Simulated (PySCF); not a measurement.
Which level of theory gave which numbers?

Compound: C₂H₃BCl₂F₂.
SMILES: `FC(Cl)(F)CBCl`

The closed-shell ground state was solved 4 times with PySCF (density fitting, gas phase), always in the pcSseg-1 basis (148 functions), with these functionals: B97-2, BP86, CAM-B3LYP and mPW1PW91. One conformer (not necessarily the lowest) at the PBE0-D3(BJ)/def2-SVP geometry, without solvent, vibrations or thermal averaging.

```tsv
row	total energy (Eh)	HOMO (eV)	LUMO (eV)	dipole (D)
P	-1222.8987	-8.98	-1.88	1.40
Q	-1222.8610	-10.32	-0.71	1.38
R	-1223.0195	-7.63	-2.91	1.41
S	-1222.9034	-8.69	-1.86	1.38
```

Question: Which functional belongs to which row?

Answer: P = mPW1PW91, Q = CAM-B3LYP, R = BP86, S = B97-2. By rising HOMO–LUMO gap: BP86 (GGA) 4.72 eV; B97-2 (global hybrid, 21 % exact exchange) 6.83 eV; mPW1PW91 (global hybrid, 25 % exact exchange) 7.10 eV; CAM-B3LYP (range-separated hybrid) 9.61 eV. Total energies of different functionals aren't bounds to one another; each is stationary for its own functional.

Conformer computed: `[F:1][C:2]([F:3])([Cl:4])[CH2:5][BH:6][Cl:7]`: F1–C2–C5–B6 60°, C2–C5–B6–Cl7 -179°.

Wall times with 10 atoms in the input: mPW1PW91/pcSseg-1 NMR shielding, 13 s; B97-2/pcSseg-1 NMR shielding, 13 s; BP86/pcSseg-1 NMR shielding, 18 s; CAM-B3LYP/pcSseg-1 NMR shielding, 18 s. They ran on one thread of Arm Neoverse V1. The times give a sense of scale, and aren't a controlled comparison. The hosts were shared with other jobs.
